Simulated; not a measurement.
`B[O][AlH][BH2]` + `O[SiH3]` → `[BH2][AlH][O][SiH3]` + `BO` at 700 K and 1 bar (ligand exchange at the Al–O bond).

Isolated molecules relaxed with PBE0-D4/def2-TZVP; ΔE leaves out vibrations. CCSD(T)/CBS adds triple-zeta CCSD(T) − MP2 to the extrapolated MP2 energy (def2 sets, frozen cores). This one scheme is used for every species. Each species was taken in one conformer, which may not be the lowest.

```
              species  CCSD(T)/CBS energy (Eh)  H − E (kJ/mol)  S (J/(mol·K))
     `B[O][AlH][BH2]`               -369.81639           208.9          451.1
            `O[SiH3]`               -366.69042           144.6          321.7
`[BH2][AlH][O][SiH3]`               -634.71196           228.9          508.3
                 `BO`               -101.80414           126.4          277.4
```

H − E and S are ideal-gas, rigid-rotor, harmonic terms from PBE0-D4/def2-TZVP, for one conformer and one mirror image of each species. 1 Eh = 2625.50 kJ/mol, R = 8.31446 J/(mol·K).

By hand: ΔE, ΔH, ΔS and ΔG.

ΔE = (-634.71196) + (-101.80414) − (-369.81639) − (-366.69042) = -0.00929 Eh = -24.4 kJ/mol. Δ(H − E) = 228.9 + 126.4 − 208.9 − 144.6 = 1.8, so ΔH = -22.6 kJ/mol. ΔS = 508.3 + 277.4 − 451.1 − 321.7 = 12.9 J/(mol·K). ΔG = -22.6 − 700 × (12.9)/1000 = -31.6 kJ/mol.

By hand: the equilibrium constant, and the temperature at which ΔG would vanish if ΔH and ΔS stayed fixed.

log₁₀ K = −ΔG/(RT ln 10) = 2.4. ΔH and −TΔS have one sign here, so there is no such temperature.

TΔS isn't small against ΔH here. A doubt of 5 kJ/mol in ΔE shifts log₁₀ K by 0.4 here. Other conformers and mirror images would add mixing entropy, several J/(mol·K) or more a flexible species. Modes under 60 cm⁻¹, often nearly free rotors, make the harmonic entropy too high. These are equilibria of isolated gas molecules and say nothing of rates. Largest T1 diagnostic: 0.014 (customary marks: 0.02 for closed shells, 0.045 for open ones).

ΔS is within the doubt of such terms, so its sign, and with it that verdict, could turn.

Wall-clock times of runs on species here (5 to 10 atoms): PBE0-D4/def2-TZVP relaxation (4 runs), 3.9 to 21 s each; PBE0-D4/def2-TZVP vibrational analysis (4 runs), 13 s to 2.2 min each. They ran on 2 threads of Arm Neoverse V2 (where recorded). Some hosts were shared, so the times are rough. The program was a development build.
